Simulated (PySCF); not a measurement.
PySCF input file for FGeH₅OSi, SMILES F[SiH2][O][GeH3], CAM-B3LYP/def2-TZVP. The structure is a stationary point at PBE0-D3(BJ)/def2-SVP. The structure was generated by enumeration, and PubChem lists no compound with its InChIKey, so it may never have been made. The values are those of a single conformer.

```python
import numpy as np
from pyscf import gto, scf, dft, lo
from pyscf.data import radii
from pyscf.prop.polarizability import rks as pol

mol = gto.M(
    atom='''
    Si    1.72945490    0.39651433   -0.30623738
    F     1.84676257    1.06451910    1.16973944
    O     0.15126147    0.25037725   -0.71532626
    Ge   -1.30571412   -0.48394570    0.01273157
    H     2.39292480   -0.93295460   -0.21605896
    H     2.38825138    1.30366618   -1.27720625
    H    -1.95789265    0.56632258    0.92330104
    H    -2.21125683   -0.85887983   -1.16688312
    H    -0.87249839   -1.72678222    0.81171568
    ''',
    basis='def2-TZVP',
    charge=0,
    spin=0,
    max_memory=1600,
    verbose=4,
)
mf = dft.RKS(mol, xc='cam-b3lyp').density_fit(auxbasis='def2-universal-jkfit')
mf.grids.level = 3
mf.conv_tol = 1e-10
mf.max_cycle = 100
mf.kernel()
mf.analyze()

# [left out here: the lines that compute and print the populations, bond orders and multipoles]
```

Output:

```
[...]
MO #79  energy= 1.01888787672011   occ= 0
MO #80  energy= 1.029307033493     occ= 0
MO #81  energy= 1.03773193898121   occ= 0
MO #82  energy= 1.05909505796429   occ= 0
MO #83  energy= 1.07024905775132   occ= 0
MO #84  energy= 1.08366330597186   occ= 0
MO #85  energy= 1.09433101927947   occ= 0
MO #86  energy= 1.11120235553596   occ= 0
MO #87  energy= 1.14006374806235   occ= 0
MO #88  energy= 1.15495752813346   occ= 0
MO #89  energy= 1.20379215935413   occ= 0
MO #90  energy= 1.22037812637374   occ= 0
MO #91  energy= 1.24576030958914   occ= 0
MO #92  energy= 1.28178309778167   occ= 0
MO #93  energy= 1.30176434460673   occ= 0
MO #94  energy= 1.34578007780654   occ= 0
MO #95  energy= 1.37331583573372   occ= 0
MO #96  energy= 1.42065216160365   occ= 0
MO #97  energy= 1.44658588561888   occ= 0
MO #98  energy= 1.45974231134552   occ= 0
MO #99  energy= 1.57465464994584   occ= 0
MO #100 energy= 1.7326795549436    occ= 0
MO #101 energy= 1.7801023593091    occ= 0
MO #102 energy= 1.81646149783996   occ= 0
MO #103 energy= 1.83715549163025   occ= 0
MO #104 energy= 1.85853011549188   occ= 0
MO #105 energy= 1.91743334555844   occ= 0
MO #106 energy= 1.93188338377557   occ= 0
MO #107 energy= 1.94461039615318   occ= 0
MO #108 energy= 1.96184880564529   occ= 0
MO #109 energy= 2.02546759543979   occ= 0
MO #110 energy= 2.05628528105554   occ= 0
MO #111 energy= 2.07248151040564   occ= 0
MO #112 energy= 2.08195225718993   occ= 0
MO #113 energy= 2.15997248453902   occ= 0
MO #114 energy= 2.19142862271698   occ= 0
MO #115 energy= 2.23301708811252   occ= 0
MO #116 energy= 2.26383374509542   occ= 0
MO #117 energy= 2.30057364318417   occ= 0
MO #118 energy= 2.34937733223443   occ= 0
MO #119 energy= 2.36449427031662   occ= 0
MO #120 energy= 2.39685402540568   occ= 0
MO #121 energy= 2.40564966785175   occ= 0
MO #122 energy= 2.46720164807219   occ= 0
MO #123 energy= 2.54194075150292   occ= 0
MO #124 energy= 2.57666577034941   occ= 0
MO #125 energy= 2.57961769120914   occ= 0
MO #126 energy= 2.64989046214816   occ= 0
MO #127 energy= 2.66218579502138   occ= 0
MO #128 energy= 2.66873183840219   occ= 0
MO #129 energy= 2.71064283786308   occ= 0
MO #130 energy= 2.72957386508403   occ= 0
MO #131 energy= 2.77928562954713   occ= 0
MO #132 energy= 2.89185526840891   occ= 0
MO #133 energy= 2.89695205636216   occ= 0
MO #134 energy= 2.94398592179513   occ= 0
MO #135 energy= 2.96711726689918   occ= 0
MO #136 energy= 2.97764479259301   occ= 0
MO #137 energy= 3.00308556311473   occ= 0
MO #138 energy= 3.36359430708742   occ= 0
MO #139 energy= 3.38672830537994   occ= 0
MO #140 energy= 3.47122161622064   occ= 0
MO #141 energy= 3.51851198635462   occ= 0
MO #142 energy= 3.74219360782903   occ= 0
MO #143 energy= 4.08752276280873   occ= 0
MO #144 energy= 4.37248007007535   occ= 0
MO #145 energy= 4.38186119808041   occ= 0
MO #146 energy= 4.76847278501442   occ= 0
MO #147 energy= 5.21333916956824   occ= 0
MO #148 energy= 5.21671900514467   occ= 0
MO #149 energy= 5.27135610197941   occ= 0
MO #150 energy= 5.27561813355706   occ= 0
MO #151 energy= 5.35048278793616   occ= 0
MO #152 energy= 5.39890288895284   occ= 0
MO #153 energy= 5.44571178142677   occ= 0
MO #154 energy= 5.90608521067205   occ= 0
MO #155 energy= 6.20125101470911   occ= 0
MO #156 energy= 6.285179821676     occ= 0
MO #157 energy= 6.48890362912014   occ= 0
MO #158 energy= 6.50257085471353   occ= 0
MO #159 energy= 6.57409390334426   occ= 0
MO #160 energy= 6.7210464197081    occ= 0
MO #161 energy= 6.89520196232303   occ= 0
MO #162 energy= 6.95025682508587   occ= 0
MO #163 energy= 6.95241692621882   occ= 0
MO #164 energy= 6.96464468499211   occ= 0
MO #165 energy= 6.98049878263158   occ= 0
MO #166 energy= 6.99500572002327   occ= 0
MO #167 energy= 7.02673501465329   occ= 0
MO #168 energy= 7.12510723086078   occ= 0
MO #169 energy= 7.27939538008561   occ= 0
MO #170 energy= 8.38655583372552   occ= 0
MO #171 energy= 8.39843707705982   occ= 0
MO #172 energy= 8.62831079667532   occ= 0
MO #173 energy= 8.65304223535445   occ= 0
MO #174 energy= 8.81593063504312   occ= 0
MO #175 energy= 11.3703844676588   occ= 0
MO #176 energy= 43.700634898319    occ= 0
MO #177 energy= 56.8935007872106   occ= 0
 ** Mulliken pop on meta-lowdin orthogonal AOs  **
 ** Mulliken pop  **
pop of  0 Si 1s           1.99999
pop of  0 Si 2s           1.99964
pop of  0 Si 3s           0.93145
pop of  0 Si 4s           0.00709
pop of  0 Si 5s           0.00045
pop of  0 Si 2px          1.99985
pop of  0 Si 2py          1.99986
pop of  0 Si 2pz          1.99985
pop of  0 Si 3px          0.52542
pop of  0 Si 3py          0.75899
pop of  0 Si 3pz          0.49542
pop of  0 Si 4px          0.01070
pop of  0 Si 4py          0.01321
pop of  0 Si 4pz          0.01399
pop of  0 Si 5px          0.00214
pop of  0 Si 5py          0.00098
pop of  0 Si 5pz          0.00199
pop of  0 Si 6px          0.00022
pop of  0 Si 6py          0.00010
pop of  0 Si 6pz          0.00016
pop of  0 Si 3dxy         0.01694
pop of  0 Si 3dyz         0.01082
pop of  0 Si 3dz^2        0.01192
pop of  0 Si 3dxz         0.01516
pop of  0 Si 3dx2-y2      0.00914
pop of  0 Si 4dxy         0.00281
pop of  0 Si 4dyz         0.00287
pop of  0 Si 4dz^2        0.00316
pop of  0 Si 4dxz         0.00291
pop of  0 Si 4dx2-y2      0.00184
pop of  0 Si 4f-3         0.00042
pop of  0 Si 4f-2         0.00062
pop of  0 Si 4f-1         0.00083
pop of  0 Si 4f+0         0.00070
pop of  0 Si 4f+1         0.00076
pop of  0 Si 4f+2         0.00053
pop of  0 Si 4f+3         0.00073
pop of  1 F 1s            1.99996
pop of  1 F 2s            1.84376
pop of  1 F 3s            0.00233
pop of  1 F 4s            0.00050
pop of  1 F 5s            0.00007
pop of  1 F 2px           1.92207
pop of  1 F 2py           1.91233
pop of  1 F 2pz           1.81838
pop of  1 F 3px           0.00195
pop of  1 F 3py           0.00262
pop of  1 F 3pz           0.00102
pop of  1 F 4px           0.00017
pop of  1 F 4py           0.00034
pop of  1 F 4pz           0.00114
pop of  1 F 3dxy          0.00037
pop of  1 F 3dyz          0.00270
pop of  1 F 3dz^2         0.00332
pop of  1 F 3dxz          0.00153
pop of  1 F 3dx2-y2       0.00037
pop of  1 F 4dxy          0.00007
pop of  1 F 4dyz          0.00047
pop of  1 F 4dz^2         0.00059
pop of  1 F 4dxz          0.00024
pop of  1 F 4dx2-y2       0.00006
pop of  1 F 4f-3          0.00000
pop of  1 F 4f-2          0.00002
pop of  1 F 4f-1          0.00011
pop of  1 F 4f+0          0.00009
pop of  1 F 4f+1          0.00004
pop of  1 F 4f+2          0.00003
pop of  1 F 4f+3          0.00000
pop of  2 O 1s            1.99995
pop of  2 O 2s            1.63629
pop of  2 O 3s            0.00148
pop of  2 O 4s            0.00089
pop of  2 O 5s            0.00011
pop of  2 O 2px           1.55169
pop of  2 O 2py           1.81128
pop of  2 O 2pz           1.79165
pop of  2 O 3px           0.00146
pop of  2 O 3py           0.00605
pop of  2 O 3pz           0.00514
pop of  2 O 4px           0.00202
pop of  2 O 4py           0.00052
pop of  2 O 4pz           0.00065
pop of  2 O 3dxy          0.00087
pop of  2 O 3dyz          0.00134
pop of  2 O 3dz^2         0.00155
pop of  2 O 3dxz          0.00204
pop of  2 O 3dx2-y2       0.00203
pop of  2 O 4dxy          0.00016
pop of  2 O 4dyz          0.00018
pop of  2 O 4dz^2         0.00020
pop of  2 O 4dxz          0.00027
pop of  2 O 4dx2-y2       0.00031
pop of  2 O 4f-3          0.00031
pop of  2 O 4f-2          0.00007
pop of  2 O 4f-1          0.00002
pop of  2 O 4f+0          0.00011
pop of  2 O 4f+1          0.00016
pop of  2 O 4f+2          0.00020
pop of  2 O 4f+3          0.00035
pop of  3 Ge 1s           1.99998
pop of  3 Ge 2s           1.99968
pop of  3 Ge 3s           1.99895
pop of  3 Ge 4s           1.10650
pop of  3 Ge 5s           0.00414
pop of  3 Ge 6s           0.00108
pop of  3 Ge 2px          1.99995
pop of  3 Ge 2py          1.99995
pop of  3 Ge 2pz          1.99995
pop of  3 Ge 3px          1.99978
pop of  3 Ge 3py          1.99981
pop of  3 Ge 3pz          1.99981
pop of  3 Ge 4px          0.59832
pop of  3 Ge 4py          0.78962
pop of  3 Ge 4pz          0.79619
pop of  3 Ge 5px          0.00797
pop of  3 Ge 5py          0.01059
pop of  3 Ge 5pz          0.01132
pop of  3 Ge 6px          0.00018
pop of  3 Ge 6py          0.00017
pop of  3 Ge 6pz          0.00019
pop of  3 Ge 3dxy         1.99921
pop of  3 Ge 3dyz         1.99908
pop of  3 Ge 3dz^2        1.99939
pop of  3 Ge 3dxz         1.99909
pop of  3 Ge 3dx2-y2      1.99933
pop of  3 Ge 4dxy         0.00416
pop of  3 Ge 4dyz         0.00511
pop of  3 Ge 4dz^2        0.00199
pop of  3 Ge 4dxz         0.00573
pop of  3 Ge 4dx2-y2      0.00409
pop of  3 Ge 5dxy         0.00139
pop of  3 Ge 5dyz         0.00141
pop of  3 Ge 5dz^2        0.00096
pop of  3 Ge 5dxz         0.00172
pop of  3 Ge 5dx2-y2      0.00154
pop of  3 Ge 6dxy         0.00025
pop of  3 Ge 6dyz         0.00019
pop of  3 Ge 6dz^2        0.00017
pop of  3 Ge 6dxz         0.00045
pop of  3 Ge 6dx2-y2      0.00043
pop of  3 Ge 4f-3         0.00034
pop of  3 Ge 4f-2         0.00092
pop of  3 Ge 4f-1         0.00004
pop of  3 Ge 4f+0         0.00016
pop of  3 Ge 4f+1         0.00042
pop of  3 Ge 4f+2         0.00076
pop of  3 Ge 4f+3         0.00029
pop of  4 H 1s            1.13147
pop of  4 H 2s            0.00322
pop of  4 H 3s            0.00134
pop of  4 H 2px           0.00108
pop of  4 H 2py           0.00459
pop of  4 H 2pz           0.00023
pop of  5 H 1s            1.11515
pop of  5 H 2s            0.00355
pop of  5 H 3s            0.00105
pop of  5 H 2px           0.00104
pop of  5 H 2py           0.00238
pop of  5 H 2pz           0.00236
pop of  6 H 1s            1.05764
pop of  6 H 2s            0.00346
pop of  6 H 3s            0.00057
pop of  6 H 2px           0.00049
pop of  6 H 2py           0.00159
pop of  6 H 2pz           0.00102
pop of  7 H 1s            1.05483
pop of  7 H 2s            0.00337
pop of  7 H 3s            0.00045
pop of  7 H 2px           0.00095
pop of  7 H 2py           0.00018
pop of  7 H 2pz           0.00189
pop of  8 H 1s            1.06668
pop of  8 H 2s            0.00327
pop of  8 H 3s            0.00068
pop of  8 H 2px           0.00038
pop of  8 H 2py           0.00189
pop of  8 H 2pz           0.00078
 [note: PySCF takes these on meta-Lowdin orbitals]
 ** Mulliken atomic charges  **
charge of    0Si =      1.15636
charge of    1F =     -0.51666
charge of    2O =     -0.81933
charge of    3Ge =      0.64722
charge of    4H =     -0.14193
charge of    5H =     -0.12554
charge of    6H =     -0.06477
charge of    7H =     -0.06168
charge of    8H =     -0.07368
Dipole moment(X, Y, Z, Debye): -1.19152, -1.18054, -0.50768
Mulliken charges [ 0.6278 -0.3382 -0.4718  0.3106 -0.0704 -0.0596  0.0024  0.0007 -0.0015] spin [0. 0. 0. 0. 0. 0. 0. 0. 0.]
lowdin charges [ 0.057  -0.0253 -0.1167  0.3788 -0.0577 -0.052  -0.0609 -0.0615 -0.0617] spin [0. 0. 0. 0. 0. 0. 0. 0. 0.]
meta_lowdin charges [ 1.1564 -0.5167 -0.8193  0.6472 -0.1419 -0.1255 -0.0648 -0.0617 -0.0737] spin [0. 0. 0. 0. 0. 0. 0. 0. 0.]
IAO charges [ 1.3042 -0.5502 -0.8636  0.7549 -0.1836 -0.1648 -0.0974 -0.0935 -0.1059] spin [0. 0. 0. 0. 0. 0. 0. 0. 0.]
bond order Si1-F2: Mayer 1.067, Wiberg (Lowdin) 1.698
bond order Si1-O3: Mayer 1.212, Wiberg (Lowdin) 1.701
bond order Si1-Ge4: Mayer 0.051, Wiberg (Lowdin) 0.181
bond order O3-Ge4: Mayer 0.914, Wiberg (Lowdin) 1.338
bond order Si1-H5: Mayer 0.942, Wiberg (Lowdin) 0.949
bond order Si1-H6: Mayer 0.951, Wiberg (Lowdin) 0.951
bond order Ge4-H7: Mayer 0.945, Wiberg (Lowdin) 0.975
bond order Ge4-H8: Mayer 0.948, Wiberg (Lowdin) 0.975
bond order Ge4-H9: Mayer 0.944, Wiberg (Lowdin) 0.969
dipole / D [-1.1915 -1.1805 -0.5077] traceless quadrupole (Buckingham) / D A [[ 3.511  -0.5142 -4.0811]
 [-0.5142 -0.6701 -1.6257]
 [-4.0811 -1.6257 -2.841 ]]
ESP charges [ 0.6121 -0.2779 -0.395   0.3567 -0.0987 -0.0878 -0.0276 -0.0392 -0.0424]
Isotropic polarizability 55.3963805908
Polarizability anisotropy 9.74226272066
 [note: both in bohr^3. PySCF takes this anisotropy from the diagonal elements only, so it depends on the axes; with the off-diagonal ones (xy 2.34, xz -1.08, yz -0.93) the rotation-invariant anisotropy is larger]
```

The calculation finished and met its thresholds.

Cost: roughly 80 core-seconds.
